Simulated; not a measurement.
Input:
A basis named .json is the Basis Set Exchange file of that set.

Input:
```yaml
crystal:
  periodic: [false, false, false]
  atoms:
    - {symbol: Hg, position_ang: [-0.00000000, -0.00000000, -1.13030743]}
    - {symbol: I, position_ang: [0.00000000, 0.00000000, 1.70612442]}
basis:
  gaussian:
    orbitals: def2-TZVPPD.json
magnetization: {spin_polarized: true, initial_magnetization: 1}
correlation: {method: ccsd_t, electrons: outside_noble_gas}
```

Question: Which total energy does the run end on?

Answer: -449.77926 Eh (CCSD(T)/def2-TZVPPD). The basis has 121 functions.

The spin state was set by rule; other spins were not relaxed.
